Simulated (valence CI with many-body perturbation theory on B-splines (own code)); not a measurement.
## Fm⁵⁸⁺: what each term of the Hamiltonian does

Computed by valence CI with perturbative core correlation (CI+MBPT): six valence electrons over a frozen Dirac-Fock core [Kr], a basis of 7 s, 7 p, 8 d, 6 f, 4 g, 1 h functions for each j, with the one-electron correlation potential Σ1 (screened to all orders), the two-electron term Σ2, the three-electron term Σ3, Breit, model QED; selected single and double excitations, second order for the rest, scaled by the run's own slope (own B-spline code, finite nucleus).

No measured spectrum was set against this ion. As an estimate, large intervals hold to a few tenths of a per cent, small ones and those within an open d or f shell to about a per cent. Among the levels kept, up to 690 cm⁻¹ of a level comes from second order outside the variational space, and about a tenth of that is noise between levels of different J, which matters for small intervals. The list stops below the first excitations out of the core. Only levels of the ground parity were solved; by the run's estimate the other parity begins above the list, which can be wrong where configurations are misplaced.

Each rung adds one term. CI alone is the Dirac-Coulomb CI over the frozen core; QED comes last and gives the full result, which names the levels. Energies are above (4d3/2^4 4d5/2^2) J=4 on the same rung, in cm⁻¹.

Levels are named by their leading jj configuration (3d3/2^4 stands for four electrons in 3d with j = 3/2), which in mixed levels can hold well under half, so a name can repeat and another be missing. Letters in brackets count levels of one name in rising energy.

```tsv
Level	CI alone	+ Σ1	+ Σ2	+ Σ3	+ Breit	Full
(4d3/2^4 4d5/2^2) J=2	36448	36451	36779	35527	37084	37086
(4d3/2^4 4d5/2^2) J=0	128635	128650	131785	129204	132415	132427
(4d3/2^3 4d5/2^3) J=3 [a]	669254	671057	675413	675486	665608	667211
(4d3/2^3 4d5/2^3) J=4 [a]	674447	676247	679575	679541	668596	670189
(4d3/2^3 4d5/2^3) J=1 [a]	691257	693058	698701	697977	689242	690840
(4d3/2^3 4d5/2^3) J=5	720358	722173	723357	722400	708976	710568
(4d3/2^3 4d5/2^3) J=6	726347	728174	728325	727320	712029	713620
(4d3/2^3 4d5/2^3) J=2 [a]	748930	750737	753842	751147	741028	742622
(4d3/2^3 4d5/2^3) J=3 [b]	758628	760445	762711	760827	749704	751302
(4d3/2^3 4d5/2^3) J=0	794596	796407	797672	795087	785027	786606
(4d3/2^3 4d5/2^3) J=1 [b]	822091	823914	826139	823042	814770	816368
(4d3/2^3 4d5/2^3) J=4 [b]	829669	831502	833220	829865	818377	819979
(4d3/2^3 4d5/2^3) J=3 [c]	832986	834808	836083	832691	822676	824270
(4d3/2^3 4d5/2^3) J=2 [b]	831851	833688	836107	832901	823186	824797
(4d3/2^2 4d5/2^4) J=2 [a]	1365230	1368820	1378430	1377110	1357310	1360500
(4d3/2^2 4d5/2^4) J=0 [a]	1374850	1378440	1389020	1388050	1369200	1372370
(4d3/2^2 4d5/2^4) J=4 [a]	1399830	1403430	1410870	1409020	1386730	1389920
(4d3/2^2 4d5/2^4) J=3 [a]	1408810	1412410	1419650	1417880	1396930	1400120
(4d3/2^2 4d5/2^4) J=5	1426590	1430210	1435760	1433900	1409630	1412820
```

Problem. How does the ionisation energy move along the ladder, and which term matters most?

Solution. CI alone 3726.0, + Σ1 3728.8, + Σ2 3733.6, + Σ3 3733.5, + Breit 3731.3, + QED 3731.3 eV. The largest step is Σ2, 4.7 eV. NIST lists 3730 ± 6 eV (theoretical).

Time and hardware: the calculation behind this took 18 min of wall time on one thread of Intel Xeon at 2.3 GHz. The host was shared with other jobs, which can slow a run.
